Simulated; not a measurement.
A nudged elastic band was laid between two geometries of a periodic cell of 19 atoms, Th18Pt (surface Th(110), adsorbate Pt).

Computed with DFT PBEsol, scalar-relativistic, plane waves, PAW. Settings: cutoff 420 eV, k mesh 1x3x1, fermi-dirac smearing 0.15 eV, no spin polarisation.

| Item | Value |
| --- | --- |
| movable images | 5 |
| climbing image | yes |
| spring | 2.0 eV/Å² |
| optimiser | fire |
| start path | IDPP |
| force threshold | 0.05 eV/Å |
| iteration limit | 25 |
| end points | relaxed |
| atoms held | 1 to 6 |

Initial state:

```xyz
19
Lattice="15.2400 0.0000 0.0000 0.0000 7.1842 0.0000 0.0000 0.0000 14.5921" Properties=species:S:1:pos:R:3
Th 0.000 0.000 1.000
Th 5.080 0.000 1.000
Th 10.160 0.000 1.000
Th 0.000 3.592 1.000
Th 5.080 3.592 1.000
Th 10.160 3.592 1.000
Th 2.540 1.799 2.447
Th 7.591 1.800 2.724
Th 12.729 1.802 2.724
Th 2.540 5.392 2.132
Th 7.581 5.392 2.712
Th 12.740 5.394 2.711
Th 0.261 -0.047 4.360
Th 4.818 -0.047 4.361
Th 10.160 -0.017 4.320
Th 0.265 3.661 4.359
Th 4.815 3.661 4.360
Th 10.160 3.624 4.320
Pt 2.540 5.402 4.923
```

Final state:

```xyz
19
Lattice="15.2400 0.0000 0.0000 0.0000 7.1842 0.0000 0.0000 0.0000 14.5921" Properties=species:S:1:pos:R:3
Th 0.000 0.000 1.000
Th 5.080 0.000 1.000
Th 10.160 0.000 1.000
Th 0.000 3.592 1.000
Th 5.080 3.592 1.000
Th 10.160 3.592 1.000
Th 2.540 1.800 2.132
Th 7.581 1.800 2.712
Th 12.740 1.802 2.711
Th 2.540 5.391 2.447
Th 7.591 5.392 2.724
Th 12.729 5.394 2.724
Th 0.265 0.069 4.359
Th 4.815 0.069 4.360
Th 10.160 0.032 4.320
Th 0.261 3.545 4.360
Th 4.818 3.545 4.361
Th 10.160 3.575 4.320
Pt 2.540 8.994 4.923
```

(1) Which bonds break or form, and what moves?

(2) What energy profile does the band end with?

## Answers

(1) Contacts lost: Th10–Pt19. Contacts made: Th7–Pt19. The atom that moves furthest is Pt19, by 3.59 Å; four of its nearest neighbours are Th10 2.79, Th14 2.92, Th13 2.92, Th16 2.92 Å at the first end and Th7 2.79, Th17 2.92, Th16 2.92, Th13 2.92 Å at the last.

(2) It did not converge within its limit. The highest image is number 3 of 0 to 6, 0.56 eV above the ends, which have the same energy within 2 meV. The band didn't meet its force threshold, so its energies are provisional: the largest band force was still 0.11 eV/Å, and over the last iterations the top stayed at 0.57 eV. Limits of this set-up: coarse k mesh, thin slab, slab without dipole correction.

| image | path coordinate (Å) | energy (eV) | Th10–Pt19 (Å) | Th7–Pt19 (Å) |
| --- | --- | --- | --- | --- |
| 0 | 0.00 | 0.00 | 2.79 | 4.35 |
| 1 | 0.74 | 0.13 | 2.76 | 3.79 |
| 2 | 1.46 | 0.41 | 2.80 | 3.27 |
| 3 | 2.17 | 0.56 | 2.95 | 2.95 |
| 4 | 2.89 | 0.41 | 3.28 | 2.80 |
| 5 | 3.60 | 0.12 | 3.81 | 2.76 |
| 6 | 4.35 | 0.00 | 4.35 | 2.79 |

Run time: 46 min on 4 threads of Intel(R) Xeon(R) Platinum 8259CL CPU @ 2.50GHz (Skylake/Cascade Lake) (shared host), peak memory 6.2 GiB.
